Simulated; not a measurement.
Consider the redistribution: `C[CH2][Zn][F]` + `C[O][In]([NH2])[NH2]` → `C[CH2][Zn][NH2]` + `C[O][In]([NH2])[F]`.

Isolated molecules relaxed with PBE0-D4/def2-TZVP; ΔE leaves out vibrations. CCSD(T)/CBS adds triple-zeta CCSD(T) − MP2 to the extrapolated MP2 energy (def2 sets, frozen cores). DFT in def2-TZVPP. B3LYP here is the variant with VWN-RPA as its local correlation; programs differ in this. def2 core potentials past Kr. For In outer-core shells are correlated without core-valence functions, which leaves a few kJ/mol of doubt a bond. Scalar relativity is left out up to krypton. One conformer a species, not always the lowest.

```tsv
level	ΔE (kJ/mol)
PBE-D4	12.3
B97M-V	11.9
B3LYP-D4	15.2
BHLYP-D4	17.9
PBE0	14.0
RPA@PBE/def2-TZVPP	16.6
HF/def2-SVP	18.7
CCSD(T)/def2-TZVPP	16.9
```

(1) What does CCSD(T)/CBS give? (An estimate is asked.)

Largest T1 diagnostic among the species: 0.016.

Results:

(1) The calculation gave: +19.0 kJ/mol. The listed levels differ from it by -6.7, -7.1, -3.8, -1.1, -5.0, -2.4, -0.3, -2.1 kJ/mol.

Leaving LDA and LC-ωPBE aside and taking each functional with its dispersion term where it has one, the values spread over 6.0 kJ/mol, from B97M-V to BHLYP-D4. From BLYP to BHLYP (50 % exact exchange), in def2-TZVPP and without D4, ΔE moves by +4.9 kJ/mol.

Wall-clock times of runs on species here (9 to 12 atoms): PBE-D4/def2-TZVPP single point (4 runs), 2.2 to 3.1 s each on 2 to 4 threads; CCSD(T)/def2-TZVPP single point (2 runs), 8.5 s to 7.2 min each on 2 to 4 threads, plus one NVIDIA H100 GPU for one of the runs. They ran on AMD EPYC 7R13 or Arm Neoverse V1. The hosts and some GPUs were shared, so the times are rough. The program was a development build.
